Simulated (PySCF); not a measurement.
## Substituent effects on chemical shifts

Parent skeleton `[O:1]=[S:2]1[CH2:3][CH2:4][CH2:5][CH2:6]1`; one hydrogen on atom 4 is replaced by X. Hydrogens on one atom are averaged.

PySCF 2.14 calculation with NMR shieldings at PBE0/pcSseg-1/GIAO and structure optimised with GFN2-xTB; fast rotation and ring inversion assumed for equivalent nuclei, gas phase, non-relativistic Hamiltonian, one computed conformer.

References, each an isolated molecule treated in the same way: ¹⁷O (336.08 ppm) against H2O; CS2 for ³³S (503.73 ppm); ¹³C (186.93 ppm) and ¹H (31.72 ppm) vs TMS.

Parent (X = H): O1 74.7, S2 366.5, C3 63.5, C4 31.2, C5 31.2, C6 63.5, H(C3) 2.62, H(C4) 2.09, H(C5) 2.09 ppm. Effects are Δδ = δ(X) − δ(H), positive for deshielding.

Question: Give Δδ (ppm) for X = CH=NMe, CH2CF3, CH2NH2, NHSiH3.

Answer: 
```tsv
X	SMILES	O1	S2	C3	C4	C5	C6	H(C3)	H(C4)	H(C5)
CH=NMe	C/N=C\[C@@H]1CC[S@](=O)C1	+4.4	+9.1	+1.3	+12.7	+3.6	-2.2	+0.08	+0.39	+0.26
CH2CF3	O=[S@@]1CC[C@@H](CC(F)(F)F)C1	+4.0	-0.8	+3.1	+7.0	+5.7	+2.8	-0.45	+1.05	-0.20
CH2NH2	NC[C@@H]1CC[S@](=O)C1	+9.5	+4.9	-1.5	+19.6	+6.9	+0.5	-0.27	+0.61	-0.10
NHSiH3	O=[S@@]1CC[C@@H](N[SiH3])C1	+4.8	-12.4	+3.6	+29.8	+9.2	-0.7	-0.31	+1.86	-0.31
```

Question: Which position responds most, and to which substituents?

Answer: C4: from +7.0 ppm with CH2CF3 to +29.8 ppm with NHSiH3.

Experimental scales use liquid or dissolved standards, which lie at an offset from isolated H2O (liquid H2O: subtract about 36 ppm).

Timing: 5 timed runs behind this (PBE0/pcSseg-1 NMR shielding; inputs of 14 to 20 atoms) took 16 s to 1.8 min of wall time each (median 55 s), on one thread of Arm Neoverse V1 or Intel Xeon at 2.7 GHz (where recorded). Some hosts were shared with other jobs.
